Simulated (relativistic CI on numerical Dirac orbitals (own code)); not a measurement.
# Level scheme of Th⁶⁵⁺

Method of calculation: Dirac-Coulomb-Breit CI, orbitals from a KLI potential per configuration, model QED, unscaled Slater integrals (own radial code, finite nucleus).

Configurations in the expansion (outside the closed core [Ne]): 3s²3p⁶3d⁷, 3s²3p⁵3d⁸, 3s²3p⁴3d⁹, 3s3p⁶3d⁸, 3p⁶3d⁹, 3s3p⁵3d⁹, 3s²3p⁶3d⁶4s, 3s²3p⁶3d⁶4p, 3s²3p⁴3d⁸4s, 3s²3p⁶3d⁶4d, 3s²3p⁴3d⁸4p, 3s²3p⁵3d⁷4s, 3s²3p⁶3d⁶4f, 3s²3p⁵3d⁷4p, 3s²3p⁶3d⁵4s², 3s3p⁶3d⁷4s. Levels of other configurations are missing.

The lowest level is 3s²3p⁶3d⁷ ⁴F9/2, with 54 % of that term; Hund's rules for 3s²3p⁶3d⁷ give ⁴F with J = 9/2, in agreement.

| No. | Configuration | Term | J | E (eV) | % | Next component (%) | Landé g |
| --- | --- | --- | --- | --- | --- | --- | --- |
| 1 | 3s²3p⁶3d⁷ | ⁴F | 9/2 | 0.00 | 54 | 39 ²G | 1.198 |
| 2 | 3s²3p⁶3d⁷ | ²P | 3/2 | 17.17 | 49 | 29 ²D | 1.194 |
| 3 | 3s²3p⁶3d⁷ | ²D | 5/2 | 27.49 | 53 | 22 ⁴P | 1.198 |
| 4 | 3s²3p⁶3d⁷ | ⁴F | 7/2 | 171.49 | 81 | 17 ²G | 1.159 |
| 5 | 3s²3p⁶3d⁷ | ⁴F | 9/2 | 179.15 | 40 | 37 ²H | 1.107 |
| 6 | 3s²3p⁶3d⁷ | ⁴P | 3/2 | 184.92 | 37 | 32 ²D | 1.035 |
| 7 | 3s²3p⁶3d⁷ | ⁴P | 5/2 | 188.11 | 54 | 24 ²D | 1.359 |
| 8 | 3s²3p⁶3d⁷ | ²P | 1/2 | 188.97 | 51 | 48 ⁴P | 1.622 |
| 9 | 3s²3p⁶3d⁷ | ²H | 11/2 | 189.75 | 100 |  | 1.073 |
| 10 | 3s²3p⁶3d⁷ | ²F | 7/2 | 200.43 | 61 | 35 ²G | 1.038 |
| 11 | 3s²3p⁶3d⁷ | ²F | 5/2 | 205.31 | 58 | 32 ²D | 1.015 |
| 12 | 3s²3p⁶3d⁷ | ²D | 3/2 | 230.21 | 89 | 7 ²P | 0.808 |
| 13 | 3s²3p⁶3d⁷ | ⁴F | 5/2 | 351.58 | 69 | 27 ²D | 1.072 |
| 14 | 3s²3p⁶3d⁷ | ⁴P | 3/2 | 357.64 | 37 | 36 ⁴F | 1.127 |
| 15 | 3s²3p⁶3d⁷ | ²H | 9/2 | 362.38 | 56 | 38 ²G | 0.994 |
| 16 | 3s²3p⁶3d⁷ | ⁴P | 1/2 | 364.73 | 51 | 48 ²P | 1.681 |
| 17 | 3s²3p⁶3d⁷ | ²G | 7/2 | 365.76 | 47 | 37 ²F | 1.019 |
| 18 | 3s²3p⁶3d⁷ | ²D | 5/2 | 399.24 | 64 | 23 ²F | 1.153 |
| 19 | 3s²3p⁶3d⁷ | ²D | 3/2 | 540.19 | 49 | 29 ⁴F | 0.809 |
| 20 | 3p⁵3d⁸(3F) | ⁴G° | 11/2 | 618.47 | 87 | 13 ²H° | 1.231 |
| 21 | 3p⁵3d⁸(1D) | ²D° | 5/2 | 633.96 | 56 | 18 ²F° | 1.191 |
| 22 | 3p⁵3d⁸(1D) | ²F° | 7/2 | 635.73 | 53 | 39 ⁴D° | 1.221 |
| 23 | 3p⁵3d⁸(3F) | ⁴F° | 9/2 | 643.02 | 57 | 37 ²G° | 1.209 |
| 24 | 3p⁵3d⁸(1D) | ²P° | 1/2 | 659.38 | 54 | 29 ²S° | 1.156 |
| 25 | 3p⁵3d⁸(3F) | ⁴D° | 7/2 | 677.19 | 43 | 42 ²F° | 1.230 |
| 26 | 3p⁵3d⁸(1S) | ²P° | 3/2 | 678.69 | 59 | 15 ⁴D° | 1.258 |
| 27 | 3p⁵3d⁸(3F) | ²D° | 5/2 | 680.64 | 57 | 16 ²F° | 1.166 |
| 28 | 3p⁵3d⁸(1S) | ²P° | 3/2 | 692.55 | 44 | 27 ²D° | 1.261 |
| 29 | 3p⁵3d⁸(3F) | ⁴G° | 9/2 | 800.04 | 64 | 23 ²G° | 1.149 |
| 30 | 3p⁵3d⁸(3F) | ⁴F° | 7/2 | 807.32 | 33 | 30 ⁴D° | 1.214 |
| 31 | 3p⁵3d⁸(3P) | ⁴P° | 5/2 | 822.47 | 50 | 23 ⁴D° | 1.338 |
| 32 | 3p⁵3d⁸(3F) | ²D° | 3/2 | 823.29 | 45 | 37 ⁴D° | 1.015 |
| 33 | 3p⁵3d⁸(3F) | ⁴D° | 5/2 | 823.43 | 48 | 33 ²F° | 1.123 |
| 34 | 3p⁵3d⁸(3P) | ²S° | 1/2 | 824.81 | 35 | 22 ⁴D° | 1.412 |
| 35 | 3p⁵3d⁸(1G) | ²H° | 11/2 | 826.12 | 87 | 13 ⁴G° | 1.096 |
| 36 | 3p⁵3d⁸(1G) | ²G° | 7/2 | 831.78 | 50 | 36 ²F° | 1.034 |
| 37 | 3p⁵3d⁸(3P) | ⁴D° | 5/2 | 843.17 | 36 | 32 ²D° | 1.169 |
| 38 | 3p⁵3d⁸(1G) | ²G° | 7/2 | 848.22 | 36 | 25 ⁴F° | 1.102 |
| 39 | 3p⁵3d⁸(3P) | ⁴S° | 3/2 | 850.46 | 41 | 23 ²P° | 1.479 |
| 40 | 3p⁵3d⁸(1G) | ²G° | 9/2 | 851.86 | 64 | 19 ²H° | 1.080 |
| 41 | 3p⁵3d⁸(3P) | ²D° | 3/2 | 864.16 | 55 | 16 ⁴P° | 0.974 |
| 42 | 3p⁵3d⁸(1G) | ²F° | 5/2 | 868.55 | 74 | 17 ²D° | 0.928 |
| 43 | 3p⁵3d⁸(3P) | ²P° | 1/2 | 869.80 | 64 | 27 ⁴D° | 0.637 |
| 44 | 3p⁵3d⁸(3F) | ⁴D° | 3/2 | 998.86 | 29 | 26 ⁴F° | 0.942 |
| 45 | 3p⁵3d⁸(3F) | ²G° | 7/2 | 1009.39 | 37 | 29 ²F° | 0.998 |

Energies count from the lowest computed level; ° marks odd parity. Percentages are summed over parent terms; the parents shown are those of the largest component, closed shells are left out there.

The mean weight of the leading LS term, summed over parents, in these 45 levels is 55 %, and that of the leading jj configuration (from the same eigenvectors) 99 %, so jj coupling describes them better and the LS labels are nominal.

At this charge energies of transitions that change n are usually good to better than 1 %, and those within a shell (Δn = 0) to a few per cent.

LS names give the leading component of a level, which can be under half, so a name can repeat, a term be missing and a line seem to break the LS rules.

Cost: the run behind this took 2.5 s of wall time on one thread (processor not recorded).
